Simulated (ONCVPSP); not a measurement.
## Cutoff test, thulium (Tm), ONCV

Tm, optimised norm-conserving Vanderbilt (ONCV), made with ONCVPSP 4.0.1 (PW91, scalar-relativistic). Core [Kr] 4d10, reference 4f12.5 5s2 5p6 5d0.5 6s2. Waves: 5s+6s: rc 1.65 bohr, ncon 3, nbas 7, qcut 7.9 1/bohr, 2 projectors; 5p: rc 1.65 bohr, ncon 4, nbas 9, qcut 5.2 1/bohr, 2 projectors, debl 3.2 Ha; 5d: rc 3.70 bohr, ncon 4, nbas 8, qcut 4.2 1/bohr, 1 projector; 4f: rc 1.00 bohr, ncon 4, nbas 9, qcut 17.7 1/bohr, 1 projector. Local part: polynomial inside 0.90 bohr (lpopt 5, dvloc0 0 Ha). Core correction: Teter function, fcfact 3, rcfact 1.5.

For each optimised wave give the share of its norm inside rc, the residual kinetic energy above qcut (Ha) and the cutoffs (Ha) for errors of 10, 1, 0.1 and 0.01 mHa per electron.

```json
{"wave": "5s", "norm inside rc": "0.860", "residual KE": "6.5e-07", "10 mHa": "16.5", "1 mHa": "21.1", "0.1 mHa": "24.8", "0.01 mHa": "27.6"}
{"wave": "6s", "norm inside rc": "0.036", "residual KE": "1.2e-07", "10 mHa": "11.9", "1 mHa": "17.9", "0.1 mHa": "22.4", "0.01 mHa": "25.9"}
{"wave": "5p", "norm inside rc": "0.698", "residual KE": "1.1e-03", "10 mHa": "6.1", "1 mHa": "14.1", "0.1 mHa": "88.6", "0.01 mHa": "104.8"}
{"wave": "p projector 2", "norm inside rc": "0.080", "residual KE": "2.0e-03", "10 mHa": "7.1", "1 mHa": "16.2", "0.1 mHa": "57.9", "0.01 mHa": "117.2"}
{"wave": "5d", "norm inside rc": "0.699", "residual KE": "3.9e-07", "10 mHa": "4.4", "1 mHa": "5.8", "0.1 mHa": "6.8", "0.01 mHa": "7.7"}
{"wave": "4f", "norm inside rc": "0.773", "residual KE": "2.0e-05", "10 mHa": "116.1", "1 mHa": "131.6", "0.1 mHa": "144.0", "0.01 mHa": "410.0"}
```

The occupied waves need 132 Ha and 144 Ha for 1 and 0.1 mHa. Note: ghosts flagged at negative energy: s at -259.5 eV; GHOST(+) flagged for p at 106.1 eV. A true bound ghost makes a file unfit for plane-wave use. Tests left out (the all-electron energies of this program are off by 10 to 40 meV for near-neutral 4f atoms).

Run time: the ONCVPSP run behind this took 6.4 s of wall time on one thread (processor not recorded).
